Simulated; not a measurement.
**One elementary step**

Start structure (C₂H₉AlS, singlet), relaxed at PBE0-D4/def2-TZVP:

```tsv
atom	x (Å)	y (Å)	z (Å)
Al1	0.4063	-0.3383	-0.2578
H2	1.8900	-0.2654	-0.8659
C3	0.1827	-1.1153	1.5379
C4	-1.1076	-0.3348	-1.5173
H5	0.7347	2.6483	-0.7185
S6	0.2662	2.1447	0.4357
H7	0.9822	-0.8306	2.2293
H8	-0.7721	-0.8423	1.9986
H9	0.2003	-2.2097	1.4782
H10	-1.2411	-1.3346	-1.9464
H11	-2.0549	-0.0713	-1.0361
H12	-0.9596	0.3464	-2.3614
H13	1.4729	2.2027	1.0238
```

The step: C₂H₇Al ([CH3][AlH][CH3]) + H₂S → C₂H₇AlS ([CH3][Al]([CH3])[SH]) + H₂; bonds formed: H2–H5; dative contacts that become bonds: Al1–S6; bonds broken: Al1–H2, H5–S6. Computed with an electronic-structure code (basis: def2-TZVPP and def2-QZVPP); correlated methods freeze the cores. Extrapolation: Hartree–Fock as exp(−7.88 √X), correlation as X^−2.97. Energies below are by CCSD(T) at an estimated basis limit (MP2 extrapolated from triple and quadruple zeta, plus CCSD(T) − MP2 in triple zeta).

**Question.** What are the electronic barrier and the energy of the step, from the start structure to the end structure? (To be estimated.)

**Answer.** The calculation gives: Barrier 0.520 eV; step energy -0.699 eV (downhill); reverse barrier, their difference, 1.219 eV. Barrier and step energy count from the start structure, the reverse barrier from the end structure.

The saddle point: One imaginary mode of 830i cm⁻¹.
| pair | start (Å) | saddle (Å) | end (Å) |
| --- | --- | --- | --- |
| Al1–S6 | 2.58 | 2.46 | 2.20 |
| H2–H5 | 3.14 | 1.22 | 0.75 |
| Al1–H2 | 1.61 | 1.70 | 2.58 |
| H5–S6 | 1.34 | 1.55 | 3.18 |

Zero-point energy (harmonic, PBE0-D4): ZPE is 2.601 eV at the start and 2.556 eV at the saddle, so the barrier goes from 0.520 to 0.475 eV.

The T1 diagnostic stays at or below 0.011.

Exchanges of this kind with a chalcogen hydride build sulfide and selenide films.

Labels in which every atom is bracketed show which atoms are joined, not bond orders.

For scale, one of the runs: CCSD(T)/def2-TZVPP, 272 basis functions, launched by `dft run in.yaml --threads 4 --pin off --events-out ev --progress --plain --max-ram 9574MiB`. The run took 2.4 min on 4 CPU threads of an Arm Neoverse V1 (shared host), with 6.8 GiB of host memory at its peak.
